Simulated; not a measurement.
All-electron atom: Lv I in [Rn] 5f14 6d10 7s2 7p4 (a chosen configuration; the ground configuration is not known). Method: scalar-relativistic Kohn-Sham, PBE, spin-unpolarised, spherical densities, finite nucleus; Fermi nuclear charge, rms radius 6.12 fm (estimated from 0.836 A^(1/3) + 0.57 fm); computed with a radial shooting solver on a logarithmic mesh with Libxc functionals.

X-ray form factor f0, the Fourier transform of the density (f0(0) = 116):

| sin(theta)/lambda (1/angstrom) | f0 (electrons) |
|---|---|
| 0.05 | 114.298 |
| 0.1 | 110.024 |
| 0.15 | 104.659 |
| 0.2 | 99.123 |
| 0.25 | 93.762 |
| 0.3 | 88.680 |
| 0.4 | 79.493 |
| 0.5 | 71.647 |
| 0.6 | 65.005 |
| 0.8 | 54.485 |
| 1 | 46.593 |
| 1.25 | 39.324 |
| 1.5 | 34.023 |
| 2 | 26.278 |

Run time: the run behind this took 0.27 s of wall time on one thread (processor not recorded).
